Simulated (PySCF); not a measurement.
## Excitation energies in several basis sets

Species: C2H2BBrN2.
InChI=1S/C2H2BBrN2/c1-6-3(4)2-5/h1,3H/t3-/m0/s1

TDDFT with PBE0 (PySCF), vertical singlets, core orbitals frozen in the response, spherical d and f functions. Geometry: PBE0-D3(BJ)/def2-SVP; no solvent, vibrations or thermal averaging. Relativistic effects, spin–orbit coupling among them, are left out although an element past zinc is present.

| basis | functions | diffuse | S1 (eV) | S2 (eV) | S3 (eV) | S4 (eV) | S5 (eV) | LUMO (eV) | α (au) |
| --- | --- | --- | --- | --- | --- | --- | --- | --- | --- |
| 6-31G* | 106 | no | 4.28 | 4.55 | 4.60 | 4.79 | 5.42 | -2.16 | 57.1 |
| def2-SVP | 112 | no | 4.08 | 4.34 | 4.40 | 4.57 | 5.36 | -2.31 | 57.0 |
| def2-SVPD | 157 | yes | 4.11 | 4.36 | 4.42 | 4.59 | 5.37 | -2.52 | 71.5 |
| aug-cc-pVDZ | 169 | yes | 4.14 | 4.38 | 4.45 | 4.62 | 5.36 | -2.50 | 71.7 |
| def2-TZVP | 215 | no | 4.17 | 4.42 | 4.48 | 4.65 | 5.37 | -2.43 | 67.3 |
| def2-TZVPD | 260 | yes | 4.15 | 4.39 | 4.45 | 4.62 | 5.35 | -2.49 | 72.7 |

Compare the sets with the largest diffuse one.

States are compared by their number. Against the largest diffuse basis here (def2-TZVPD, itself not a converged limit), sets without diffuse functions differ by up to 0.13 eV in S1 and 0.07 eV in S5; the smaller diffuse sets differ by up to 0.04 and 0.02 eV. State by state, the largest deviation of a set without diffuse functions is S1 0.13, S2 0.15, S3 0.14, S4 0.16, S5 0.07 eV. The same number needn't mean the same state in each row. Against def2-TZVPD the polarisability deviates by -21% in 6-31G*, -22% in def2-SVP, -2% in def2-SVPD, -1% in aug-cc-pVDZ, -7% in def2-TZVP.

Wall time of the runs with 8 atoms in the input: TDDFT PBE0/6-31G*, 7.3 s; TDDFT PBE0/def2-SVP, 7.8 s; TDDFT PBE0/aug-cc-pVDZ, 15 s; TDDFT PBE0/def2-TZVP, 21 s; TDDFT PBE0/def2-TZVPD, 60 s; TDDFT PBE0/def2-SVPD, 72 s. They ran on one thread of Arm Neoverse N1 or Arm Neoverse V2. Each time covers all that its run computed. The hosts were shared, so the times are rough.
